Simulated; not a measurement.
`CO[SiH](Cl)C#N` + H–F → `CO[SiH](F)C#N` + HCl  (ligand exchange at the Si–Cl bond)

Program: an electronic-structure code. Geometries: PBE0-D4/def2-TZVP. ΔE: electronic, gas phase. CCSD(T)/CBS is the MP2 limit (def2-TZVPP, def2-QZVPP) plus CCSD(T) − MP2 in def2-TZVPP, frozen cores. This one scheme is used for every species. DFT in def2-TZVPP. HSE06 is defined as in plane-wave codes. One conformer a species, not always the lowest.

| level | ΔE (kcal/mol) |
| --- | --- |
| r2SCAN-D4 | -11.2 |
| r2SCAN0-D4 | -10.9 |
| PBE-QIDH | -10.1 |
| r2SCAN | -11.5 |
| HSE06 | -10.0 |
| CAM-B3LYP | -14.0 |
| MP2/def2-SVP | -10.6 |
| HF/def2-TZVPP | -14.9 |

What does CCSD(T)/CBS give? (Estimate.)

The calculation gave: -10.6 kcal/mol. The listed levels differ from it by -0.6, -0.3, 0.5, -0.9, 0.6, -3.4, 0.0, -4.3 kcal/mol.

Largest T1 diagnostic among the species: 0.013.

At CCSD(T), def2-SVP lies −0.7 kcal/mol from the extrapolated value and def2-TZVPP −1.0 kcal/mol. The D4 term adds +1.6 kcal/mol with B3LYP and +0.9 kcal/mol with PBE0; it sums over pairs of atoms, weighted by their polarisabilities, and B3LYP, whose exchange is more repulsive, gets the larger term.

B3LYP here is the variant with VWN-RPA as its local correlation; programs differ in this.

CCSD(T)/CBS has its own doubt, a few kJ/mol and more with outer-core shells, so smaller differences from it don't rank the levels.

Wall-clock times of runs on species here (2 to 10 atoms): CCSD(T)/def2-QZVPP single point (2 runs), 0.75 to 0.95 s each on 2 threads; CCSD(T)/def2-TZVPP single point (4 runs), 0.25 s to 3.8 min each on 2 to 4 threads. The processor was Arm Neoverse V1 (where recorded). Some hosts were shared with other jobs. The program was a development build.
